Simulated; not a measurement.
Basis sets compared for CoCl tetraazaporphyrin (C₁₆H₈ClCoN₈). Total charge 0; singlet. Geometry PBE-D4/def2-SVP. The program on 2 threads of AMD EPYC 7R13 on a shared host and a share (18 GiB) of an NVIDIA H100 80GB HBM3; times are rough, and most runs start from earlier orbitals.

```xyz
34

C    -2.2646    0.3057   -3.5057
C    -1.8149   -0.9766   -3.6420
C    -0.9594   -1.2460   -2.4965
N    -0.3709   -2.4181   -2.3104
C     0.4017   -2.6389   -1.2572
C     1.0579   -3.9166   -1.0260
C     1.7483   -3.7992    0.1465
C     1.5173   -2.4490    0.6368
N     2.0354   -2.0085    1.7736
C     1.8084   -0.7746    2.1989
C     2.3638   -0.2646    3.4430
C     1.9157    1.0185    3.5783
C     1.0843    1.2980    2.4176
N     0.4729    2.4605    2.2460
C    -0.2804    2.6893    1.1806
C    -0.9662    3.9548    0.9681
C    -1.6576    3.8369   -0.2037
C    -1.3976    2.4988   -0.7124
N    -1.9367    2.0495   -1.8359
C    -1.6857    0.8257   -2.2764
N    -0.8706   -0.1259   -1.6880
N    -0.5341    1.8222    0.1318
N     1.0524    0.2017    1.5732
N     0.7146   -1.7470   -0.2458
H    -2.9270    0.8934   -4.1503
H    -2.0127   -1.7137   -4.4276
H     0.9695   -4.7670   -1.7106
H     2.3732   -4.5282    0.6734
H     3.0137   -0.8575    4.0955
H     2.1028    1.7513    4.3706
H    -0.8922    4.7991    1.6619
H    -2.2977    4.5596   -0.7209
Co   -0.0141   -0.0058    0.0089
Cl   -1.7496   -0.7279    1.1047
```

The 6-31G sets use Cartesian d functions. B3LYP takes the VWN-RPA correlation. Single mean-field runs in def2-SVP, def2-TZVP are fitted with def2-universal-jkfit. The restricted singlet is unstable towards broken spin symmetry in Hartree–Fock (as tested in another run); at PBE-D4/def2-SVP, PBE-D4/def2-TZVP, B3LYP-D4/6-31G, B3LYP-D4/def2-TZVP and others this wasn't settled.

Binding counts from free atoms (C triplet, N quartet, H doublet, Co quartet, Cl doublet) in the same basis, without a counterpoise term.

```tsv
level	functions	energy (Eh)	HOMO (eV)	LUMO (eV)	binding per atom (eV)	wall time
PBE-D4/def2-SVP	425	-2893.0187	-5.48	-4.48	5.78	8 s
B3LYP-D4/6-31G	274	-2895.2335	-6.25	-3.41	5.12	9 s
PBE0-D4/def2-SVP	425	-2893.0276	-6.35	-3.41	5.52	10 s
```

Question: Estimate the rows for PBE-D4/def2-TZVP (with forces), B3LYP-D4/def2-TZVP, PBE0-D4/def2-TZVP.

Answer: 
```tsv
level	functions	energy (Eh)	HOMO (eV)	LUMO (eV)	binding per atom (eV)	wall time
PBE-D4/def2-TZVP (with forces)	874	-2894.4861	-5.65	-4.63	5.65	11 s
B3LYP-D4/def2-TZVP	874	-2896.1647	-6.18	-3.66	5.31	8.5 s
PBE0-D4/def2-TZVP	874	-2894.4845	-6.31	-3.43	5.40	10 s
```
